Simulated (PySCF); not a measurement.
Ionising TlAt

PBE; PySCF, scalar-relativistic core potentials, basis sets Tl def2-SVP with ECP60, At def2-SVP with ECP60. Neutral (UKS): singlet (closed shell), Re = 2.964 Å, ωe = 123 cm⁻¹, De = 3.47 eV, HOMO -5.54 eV, LUMO -2.53 eV.

TlAt⁺ (UKS): doublet (π ↑), Re = 3.433 Å, ωe = 63.9 cm⁻¹. The energies at the minima are -435.13812 hartree for TlAt and -434.83350 for TlAt⁺.

**Question.** Work out the adiabatic ionisation energy, without and with harmonic zero-point energies (1 hartree = 27.2114 eV, 1 eV = 8065.5 cm⁻¹), and the change of the bond length.

**Answer.** At PBE: 0.30462 hartree = 8.289 eV between the minima; the zero-point term (63.9 − 123.0)/2 cm⁻¹ = -0.004 eV makes it 8.285 eV. Re changes by +46.9 pm against the neutral. Minus the HOMO energy is 5.54 eV, -2.75 eV from the value between the minima; self-interaction puts the Kohn–Sham level too high, less so with exact exchange. The electron leaves a π orbital, and the ion is left as a loose complex of an ion and an atom.

Spin–orbit coupling is left out, which matters for elements this heavy, above all for dissociation energies. Counting both spins, an empty level lies below a filled one in some of these solutions, because spin and occupation are held. States were picked by a PBE0 search and need not be the measured ground states.
